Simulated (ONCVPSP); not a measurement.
**Scattering properties, ONCV potential for promethium**

promethium (Pm), optimised norm-conserving Vanderbilt (ONCV), made with ONCVPSP 4.0.1 (PBE, fully relativistic). Core [Kr], reference 4d10 4f5 5s2 5p6 6s2. Waves: 5s+6s: rc 2.25 bohr, ncon 4, nbas 9, qcut 5.9 1/bohr, 3 projectors, debl 2 Ha; 5p: rc 2.10 bohr, ncon 4, nbas 9, qcut 8.4 1/bohr, 3 projectors, debl 1.9 Ha; 4d: rc 1.05 bohr, ncon 4, nbas 8, qcut 18.2 1/bohr, 2 projectors, debl 1.2 Ha; 4f: rc 0.85 bohr, ncon 4, nbas 7, qcut 14.1 1/bohr, 2 projectors, debl 3 Ha. Local part: polynomial inside 0.75 bohr (lpopt 5, dvloc0 2 Ha). Core correction: polynomial model core, fcfact 0.3.

Open shells are filled in proportion to 2j + 1.

In the d channel the program set the typed energies aside and used -4.440, 0.250 Ha (j = l + 1/2; the other j can differ).

The phase is arctan(r·R′/R) of the radial function R(r), unwrapped; energies in Ha, scanned from -6 to 5 Ha. A pole is an energy at which the radial function vanishes at the test radius. The pseudo phase is shifted by a multiple of π to meet the all-electron one at the reference energy, and phase errors are pseudo minus all-electron; the curves can meet again beyond the range given. Levels narrower than the energy grid can be missing from the lists of poles. Where the grid stepped over a known ghost or core level, its pole and its step of π were put in at the level’s energy.

**Question.** For each channel, where are the poles, and over which energies does the pseudopotential scatter like the atom?

**Answer.**

```
channel  radius (bohr)  reference energy (Ha)  poles, all-electron  poles, pseudo  unbroken range about the reference energy with phases within 0.05 rad  phase error 1 Ha above the reference energy (rad)
      s           2.29                  -0.13          -1.27, 3.79    -1.27, 3.79                                                        the whole range                                             +0.000
   p3/2           2.13                  -0.80                -0.03   -3.95, -0.03                                                             above -4.0                                             -0.000
   p1/2           2.13                  -0.92                -0.27   -2.29, -0.27                                                             above -2.3                                             +0.000
   d5/2           1.06                  -4.44                -3.00          -3.00                                                        the whole range                                             +0.000
   d3/2           1.06                  -4.60                -3.24          -3.24                                                        the whole range                                             +0.000
   f7/2           0.86                  -0.07                 4.26           4.26                                                        the whole range                                             +0.000
   f5/2           0.86                  -0.09                 4.19           4.19                                                        the whole range                                             +0.000
```

Note: ghosts flagged at negative energy: s at -456.9 eV, p3/2 at -107.6 eV, p1/2 at -62.3 eV; no localised positive-energy state flagged. A true bound ghost makes a file unfit for plane-wave use.

Phases in the d5/2 channel:

```tsv
E (Ha)	all-electron	pseudo
-5.96	-0.042	-0.042
-5.68	-0.388	-0.388
-5.40	-0.702	-0.702
-5.12	-0.943	-0.943
-4.84	-1.118	-1.118
-4.56	-1.244	-1.244
-4.28	-1.337	-1.337
-4.00	-1.408	-1.408
-3.72	-1.465	-1.465
-3.44	-1.512	-1.512
-3.16	-1.551	-1.551
-2.88	-1.585	-1.585
-2.60	-1.615	-1.615
-2.32	-1.641	-1.641
-2.04	-1.666	-1.666
-1.76	-1.690	-1.690
-1.48	-1.712	-1.712
-1.20	-1.733	-1.733
-0.92	-1.754	-1.754
-0.64	-1.776	-1.776
-0.36	-1.797	-1.797
-0.08	-1.819	-1.819
0.20	-1.843	-1.843
0.48	-1.867	-1.867
0.76	-1.893	-1.893
1.04	-1.921	-1.921
1.32	-1.952	-1.952
1.60	-1.986	-1.986
1.88	-2.024	-2.024
2.16	-2.067	-2.067
2.44	-2.116	-2.116
2.72	-2.174	-2.173
3.00	-2.240	-2.240
3.28	-2.320	-2.320
3.56	-2.414	-2.414
3.84	-2.527	-2.527
4.12	-2.661	-2.660
4.40	-2.816	-2.816
4.68	-2.991	-2.990
4.96	-3.176	-3.176
```

Timing: the ONCVPSP run behind this took 12 s of wall time on one thread (processor not recorded).
